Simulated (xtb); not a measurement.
xtb input (GFN2-xTB):

```bash
xtb mol.xyz --gfn 2 --ohess tight --chrg 1 --uhf 0
```
mol.xyz:
```
2

Si     0.07345319    -0.04458050    -1.08396048
Br    -0.03287565     0.05079806     1.04613765
```

Output:

```
-----------------------------------------------------------
     |                   =====================                   |
     |                           x T B                           |
     |                   =====================                   |
     |                         S. Grimme                         |
     |          Mulliken Center for Theoretical Chemistry        |
     |                    University of Bonn                     |
      -----------------------------------------------------------

   xtb is free software: you can redistribute it and/or modify it under
   the terms of the GNU Lesser General Public License as published by
   the Free Software Foundation, either version 3 of the License, or
   (at your option) any later version.

   xtb is distributed in the hope that it will be useful,
   but WITHOUT ANY WARRANTY; without even the implied warranty of
   MERCHANTABILITY or FITNESS FOR A PARTICULAR PURPOSE.  See the
   GNU Lesser General Public License for more details.

   Cite this work as:
   * C. Bannwarth, E. Caldeweyher, S. Ehlert, A. Hansen, P. Pracht,
     J. Seibert, S. Spicher, S. Grimme, WIREs Comput. Mol. Sci., 2020, 11,
     e01493. DOI: 10.1002/wcms.1493

   for GFN2-xTB:
   * C. Bannwarth, S. Ehlert and S. Grimme., J. Chem. Theory Comput., 2019,
     15, 1652-1671. DOI: 10.1021/acs.jctc.8b01176
   for GFN1-xTB:
   * S. Grimme, C. Bannwarth, P. Shushkov, J. Chem. Theory Comput., 2017,
     13, 1989-2009. DOI: 10.1021/acs.jctc.7b00118
   for GFN0-xTB:
   * P. Pracht, E. Caldeweyher, S. Ehlert, S. Grimme, ChemRxiv, 2019, preprint.
     DOI: 10.26434/chemrxiv.8326202.v1
   for GFN-FF:
   * S. Spicher and S. Grimme, Angew. Chem. Int. Ed., 2020, 59, 15665-15673.
     DOI: 10.1002/anie.202004239

   for ALPB and GBSA implicit solvation:
   * S. Ehlert, M. Stahn, S. Spicher, S. Grimme, J. Chem. Theory Comput.,
     2021, 17, 4250-4261. DOI: 10.1021/acs.jctc.1c00471

   for ddCOSMO and CPCM-X implicit solvation:
   * M. Stahn, S. Ehlert, S. Grimme, J. Phys. Chem. A,
     2023, XX, XXXX-XXXX. DOI: 10.1021/acs.jpca.3c04382

   for DFT-D4:
   * E. Caldeweyher, C. Bannwarth and S. Grimme, J. Chem. Phys., 2017,
     147, 034112. DOI: 10.1063/1.4993215
   * E. Caldeweyher, S. Ehlert, A. Hansen, H. Neugebauer, S. Spicher,
     C. Bannwarth and S. Grimme, J. Chem. Phys., 2019, 150, 154122.
     DOI: 10.1063/1.5090222
   * E. Caldeweyher, J.-M. Mewes, S. Ehlert and S. Grimme, Phys. Chem. Chem. Phys.
     2020, 22, 8499-8512. DOI: 10.1039/D0CP00502A

   for sTDA-xTB:
   * S. Grimme and C. Bannwarth, J. Chem. Phys., 2016, 145, 054103.
     DOI: 10.1063/1.4959605

   in the mass-spec context:
   * V. Asgeirsson, C. Bauer and S. Grimme, Chem. Sci., 2017, 8, 4879.
[...]
Topologies differ in total number of bonds
Writing topology from bond orders to xtbtopo.mol

molecular dipole:
                 x           y           z       tot (Debye)
 q only:        0.086      -0.037      -0.997
   full:        0.125      -0.072      -1.776       4.529
molecular quadrupole (traceless):
Molecule has the following symmetry elements: (Cinf) (sigma)
It seems to be the Cinfv point group
                xx          xy          yy          xz          yz          zz
 q only:       -2.060      -0.015      -2.072      -0.365       0.267       4.132
  q+dip:       -1.367      -0.012      -1.382      -0.304       0.165       2.749
   full:        0.394      -0.000       0.382      -0.039      -0.072      -0.776

           -------------------------------------------------
          |                Geometry Summary                 |
           -------------------------------------------------

      molecular mass/u    :      107.9890265
   center of mass at/Å    :       -0.0052923       0.0260579       0.4935937
  moments of inertia/u·Å² :       -0.2303710E-36   0.9525128E+02   0.9525128E+02
rotational constants/cm⁻¹ :       -0.7317600E+38   0.1769806E+00   0.1769806E+00

 * 1 selected distances

     #   Z          #   Z                                           value/Å
     0   0          0   0                                         0.0000000 (max)

 * 0 distinct bonds (by element types)

   Z      Z             #   av. dist./Å        max./Å        min./Å

           -------------------------------------------------
          |               Frequency Printout                |
           -------------------------------------------------
 vibrational frequencies (cm⁻¹)
eigval :        0.00     0.00     0.00     0.00     0.00   526.68
 reduced masses (amu)
   1: 66.43   2: 66.43   3: 66.43   4: 41.56   5: 41.56   6: 41.56
 IR intensities (km·mol⁻¹)
   1:  9.03   2:  9.03   3:  9.03   4: 21.02   5: 21.01   6:  4.75
 Raman intensities (Ä⁴*amu⁻¹)
   1:  0.00   2:  0.00   3:  0.00   4:  0.00   5:  0.00   6:  0.00
 output can be read by thermo (or use thermo option).
 writing <g98.out> molden fake output.
 recommended (thermochemical) frequency scaling factor: 1.0
           -------------------------------------------------
          |             Thermodynamic Functions             |
           -------------------------------------------------

cin symmetry found (for desy threshold:  0.10E+00) used in thermo

          ...................................................
          :                      SETUP                      :
          :.................................................:
          :  # frequencies                           1      :
          :  # imaginary freq.                       0      :
          :  linear?                              true      :
          :  only rotor calc.                    false      :
          :  symmetry                              cin      :
          :  rotational number                       1      :
          :  scaling factor                  1.0000000      :
          :  rotor cutoff                   50.0000000 cm⁻¹ :
          :  imag. cutoff                  -20.0000000 cm⁻¹ :
          :.................................................:

    mode    ω/cm⁻¹     T·S(HO)/kcal·mol⁻¹    T·S(FR)/kcal·mol⁻¹   T·S(vib)
   ------------------------------------------------------------------------
   ------------------------------------------------------------------------

   temp. (K)  partition function   enthalpy   heat capacity  entropy
                                   cal/mol     cal/K/mol   cal/K/mol   J/K/mol
 298.15  VIB   1.09                  128.712      1.191      0.595
         ROT  0.117E+04              592.502      1.987     16.028
         INT  0.127E+04              721.213      3.178     16.623
         TR   0.109E+28             1481.254      4.968     39.929
         TOT                        2202.4671     8.1464    56.5520   236.6136

       T/K    H(0)-H(T)+PV         H(T)/Eh          T*S/Eh         G(T)/Eh
   ------------------------------------------------------------------------
    298.15    0.350985E-02    0.470971E-02    0.268697E-01   -0.221600E-01
   ------------------------------------------------------------------------

         :::::::::::::::::::::::::::::::::::::::::::::::::::::
         ::                  THERMODYNAMIC                  ::
         :::::::::::::::::::::::::::::::::::::::::::::::::::::
Note: The following floating-point exceptions are signalling: IEEE_DENORMAL
normal termination of xtb
         :: total free energy          -5.361646067053 Eh   ::
         ::.................................................::
         :: total energy               -5.339486102200 Eh   ::
         :: zero point energy           0.001199859671 Eh   ::
         :: G(RRHO) w/o ZPVE           -0.023359824524 Eh   ::
         :: G(RRHO) contrib.           -0.022159964853 Eh   ::
         :::::::::::::::::::::::::::::::::::::::::::::::::::::

optimized geometry written to: xtbopt.xyz

           -------------------------------------------------
          | TOTAL ENERGY               -5.339486102200 Eh   |
          | TOTAL ENTHALPY             -5.334776387790 Eh   |
          | TOTAL FREE ENERGY          -5.361646067053 Eh   |
          | GRADIENT NORM               0.000047050630 Eh/α |
          | HOMO-LUMO GAP               3.221002649954 eV   |
           -------------------------------------------------

------------------------------------------------------------------------
------------------------------------------------------------------------
 total:
 SCF:
 ANC optimizer:
 analytical hessian:
```
